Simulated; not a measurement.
C3H9BO can be A, `BOC(C)C`, or B, `BCC(C)O`.

Isolated molecules relaxed with PBE0-D4/def2-TZVP; ΔE leaves out vibrations. CCSD(T)/CBS is the MP2 limit (def2-TZVPP, def2-QZVPP) plus CCSD(T) − MP2 in def2-TZVPP, frozen cores. Functionals use def2-TZVPP. B3LYP here is the variant with VWN-RPA as its local correlation; programs differ in this. Each species was taken in one conformer, which may not be the lowest.

(1) Which is lower in electronic energy at CCSD(T)/CBS, and by how much? (Estimate.)

(2) Give E(B) − E(A) in kJ/mol with HF/def2-TZVPP, PBE-D4, MP2/def2-TZVPP, PBE0-D4, r2SCAN-D4, CCSD/def2-TZVPP, B3LYP. (An estimate is asked.)

Largest T1 diagnostic: 0.012.

## Answers

(1) Computed: A, by 150.6 kJ/mol.

(2) The calculation gave: HF/def2-TZVPP 152.7, PBE-D4 150.6, MP2/def2-TZVPP 153.3, PBE0-D4 148.1, r2SCAN-D4 152.4, CCSD/def2-TZVPP 151.4, B3LYP 156.6. None reverses the order clearly.

Wall times of runs on species here (14 atoms): PBE-D4/def2-TZVPP single point (2 runs), 2.3 s each; CCSD(T)/def2-TZVPP single point (2 runs), 2.8 to 3.6 min each. They ran on 4 threads of AMD EPYC 7B13 (where recorded). Some hosts were shared, so the times are rough. The program was a development build.
